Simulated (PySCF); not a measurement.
C$_{2}$H$_{9}$AsIn, doublet, at a GFN2-xTB geometry (such geometries of metal compounds can be far from the true shape) (the spin is typed, not shown lowest) (core potentials on In).

PySCF was given this input:
```python
from pyscf import gto, scf, dft

mol = gto.Mole()
mol.atom = '''
    In    0.465815    0.632368    0.834164
    C     1.432206    1.909148   -0.926994
    H     2.511759    1.800166   -0.998921
    H     1.173884    2.953828   -0.766376
    H     0.959875    1.548186   -1.840371
    C    -1.795812    1.062607    1.437404
    H    -2.380621    0.165738    1.236973
    H    -2.119426    1.868714    0.781729
    H    -1.914424    1.358995    2.476849
    As   -0.555110   -1.558733   -1.248882
    H    -0.599480   -2.480421   -0.067441
    H     0.904863   -1.856220   -1.403408
    H    -0.861100   -2.737350   -2.142429
'''
mol.basis = 'def2-svp'
mol.ecp = {'In': 'def2-svp'}
mol.charge = 0
mol.spin = 1
mol.verbose = 4
mol.build()

mf = dft.UKS(mol)
mf.xc = 'camb3lyp'
mf.kernel()
```

Question: What does this run give for the <S^2>, number of basis functions, total energy, Mulliken (on the basis functions themselves) charges in atom order?

Answer: 
- <S^2>: 0.760
- number of basis functions: 131
- total energy: -2507.259872 Ha
- Mulliken (on the basis functions themselves) charges in atom order: In1 0.32, C2 -0.29, H3 0.04, H4 0.03, H5 0.03, C6 -0.29, H7 0.03, H8 0.04, H9 0.04, As10 0.11, H11 -0.02, H12 -0.02, H13 -0.02

These values belong to the state on which the SCF converged, which isn't shown to be the lowest.
